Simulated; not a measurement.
Results of a calculation; reference values are marked as such.
All-electron atom: the protactinium ion Pa2+ in [Rn] 5f2 6d1 (the NIST ground configuration).

Code: a radial shooting solver on a logarithmic mesh with Libxc functionals. Model: scalar-relativistic Kohn-Sham, PBEsol, spin-polarised, spherical densities, finite nucleus; open shells are filled with parallel spins first (spin-orbit coupling, left out, can overturn this in heavy ions); Fermi nuclear charge, rms radius 5.6995 fm.

Energy parts (hartree):
| part | energy |
|---|---|
| total | -27183.2675 |
| kinetic | 31783.2332 |
| electron-nucleus | -68613.4397 |
| Hartree | 10102.5130 |
| exchange-correlation | -455.5740 |

Orbitals (lengths in bohr, moments of r in powers of bohr; <r^-3> diverges for s and p1/2; r(max) is where P^2 peaks):
| orbital | occ. | eigenvalue (hartree) | r(max) | <r^-3> | <1/r> |
|---|---|---|---|---|---|
| 1s down | 1 | -4147.709 | 0.008293 | - | 120.2 |
| 1s up | 1 | -4147.709 | 0.008293 | - | 120.2 |
| 2s up | 1 | -772.7672 | 0.04915 | - | 28.32 |
| 2s down | 1 | -772.7665 | 0.04915 | - | 28.33 |
| 2p up | 3 | -645.0150 | 0.04185 | 45320 | 23.81 |
| 2p down | 3 | -645.0144 | 0.04185 | 45320 | 23.81 |
| 3s up | 1 | -194.7127 | 0.1390 | - | 10.45 |
| 3s down | 1 | -194.7069 | 0.1390 | - | 10.45 |
| 3p up | 3 | -159.1264 | 0.1414 | 10940 | 9.180 |
| 3p down | 3 | -159.1204 | 0.1414 | 10940 | 9.180 |
| 3d up | 5 | -127.5997 | 0.1155 | 1229 | 8.529 |
| 3d down | 5 | -127.5948 | 0.1155 | 1229 | 8.529 |
| 4s up | 1 | -49.57416 | 0.3097 | - | 4.558 |
| 4s down | 1 | -49.56981 | 0.3097 | - | 4.558 |
| 4p up | 3 | -37.93596 | 0.3305 | 2860 | 4.022 |
| 4p down | 3 | -37.93217 | 0.3305 | 2859 | 4.022 |
| 4d up | 5 | -26.00767 | 0.3337 | 291.9 | 3.633 |
| 4d down | 5 | -26.00353 | 0.3337 | 291.8 | 3.633 |
| 4f up | 7 | -13.29625 | 0.2906 | 64.74 | 3.287 |
| 4f down | 7 | -13.29014 | 0.2907 | 64.74 | 3.287 |
| 5s up | 1 | -11.29041 | 0.6464 | - | 2.044 |
| 5s down | 1 | -11.26948 | 0.6461 | - | 2.046 |
| 5p up | 3 | -7.71731 | 0.7181 | 664.8 | 1.765 |
| 5p down | 3 | -7.68956 | 0.7176 | 667.1 | 1.768 |
| 5d up | 5 | -3.90756 | 0.8158 | 54.59 | 1.456 |
| 5d down | 5 | -3.87156 | 0.8147 | 54.90 | 1.459 |
| 6s up | 1 | -2.17109 | 1.384 | - | 0.8712 |
| 6s down | 1 | -2.12245 | 1.383 | - | 0.8716 |
| 6p up | 3 | -1.31530 | 1.652 | 107.6 | 0.6970 |
| 6p down | 3 | -1.26640 | 1.651 | 107.5 | 0.6971 |
| 5f up | 2 | -0.57519 | 1.113 | 4.787 | 0.8709 |
| 6d up | 1 | -0.53216 | 2.333 | 4.925 | 0.4567 |
| 5f down | 0 | -0.52812 | 1.109 | 4.832 | 0.8732 |
| 6d down | 0 | -0.48690 | 2.337 | 4.793 | 0.4516 |

The highest occupied level is 6d up at -14.481 eV. The density falls to 0.001 e/bohr^3 at r = 4.07 bohr.

The run behind this took 0.44 s of wall time on one thread (processor not recorded).
